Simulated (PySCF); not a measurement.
Property card for In(OCMe2)Cl3, `CC(C)=[O]->[In]([Cl])([Cl])[Cl]`

In(OCMe2)Cl3, C3H6Cl3InO.
Bonds: In1–O2, In1–Cl12, In1–Cl13, In1–Cl14, O2–C3, C3–C4, C3–C5. Hydrogens: H6, H7, H8 on C4; H9, H10, H11 on C5.

PBE0-D3(BJ)/def2-SVP geometry optimisation, gas phase, def2 core potentials past Kr (PySCF):

* Rotational constants A, B, C: 0.889, 0.555, 0.547 GHz

From wB97X-D/def2-SVPD ground state, ΔSCF and vertical TDDFT (core frozen in the response) (PySCF):

- Dipole moment: 7.49 D
- HOMO energy: -10.60 eV
- LUMO energy: -0.55 eV
- HOMO–LUMO gap: 10.05 eV
- Lowest singlet excitation: 5.00 eV (248 nm, f = 0.000)
- Strongest line among the 10 lowest singlet transitions: S7 at 6.14 eV (202 nm, f = 0.087)
- Lowest triplet excitation (Tamm–Dancoff): 4.55 eV
- Static isotropic polarisability: 115.3 au
- Vertical electron affinity: 0.50 eV

PBE0/pcSseg-1 (def2-TZVP on In) ground state and GIAO shieldings (PySCF):

- Lowest Mulliken atomic charge: -0.47 e on O2
- Highest Mulliken atomic charge: +0.89 e on In1
- 13C chemical shifts (computed TMS as zero) by class: 236.2 (C3), 33.7 (C4/C5) ppm
- 1H chemical shifts (computed TMS as zero) by class: 2.78 (H6/H7/H8/H9/H10/H11) ppm
- Isotropic shieldings of nuclei other than C and H, by class: -204 (O2), 955 (Cl12/Cl13/Cl14) ppm
- Mayer bond orders between heavy atoms: In1–O2 0.32, In1–Cl12 0.92, In1–Cl13 0.92, In1–Cl14 0.98, O2–C3 1.67, C3–C4 1.06, C3–C5 1.06

Monoisotopic mass from the formula: 277.8523 u.

No computed singlet falls in the visible range (750 to 380 nm, 1.65 to 3.26 eV); S1 lies 1.74 eV above its blue end. With B = h/(8π²I), that is 505.379 GHz u Å² over I, the principal moments of inertia are 568.6, 911.0 and 924.3 u Å² (most abundant isotopes); the inertial defect Ic − Ia − Ib is -555.3 u Å² (zero for a rigid planar frame, negative otherwise). The largest Löwdin shares of the LUMO are 0.43 on C3, 0.28 on O2, 0.07 on C4 and 0.07 on C5. The polarisability is 17.09 Å³ as a volume (1 au = 0.148185 Å³). The dipole matches unit charges of opposite sign 1.56 Å apart (1 e·Å = 4.8032 D). The rotational constants are those of a nearly prolate symmetric top.

Atoms past krypton carry effective core potentials; spin–orbit coupling is left out. Atoms bound to In lack the heavy atom's spin–orbit term in their shielding, so their NMR values are less reliable. NMR classes are plain means over equivalent atoms (diastereotopic ones count apart unless rotation or inversion swaps them), as if these changed places fast; in this geometry the members of some classes differ.

One conformer stands for the species.

Wall time of the runs with 14 atoms in the input: PBE0/pcSseg-1 In:def2-TZVP NMR shielding, 2.3 min; PBE0-D3(BJ)/def2-SVP geometry optimisation, 9.2 min; TDDFT wB97X-D/def2-SVPD, 23 min. They ran on one thread of Intel Xeon at 2.5 GHz. This isn't a like-for-like benchmark. The hosts were shared with other jobs, which can slow a run.
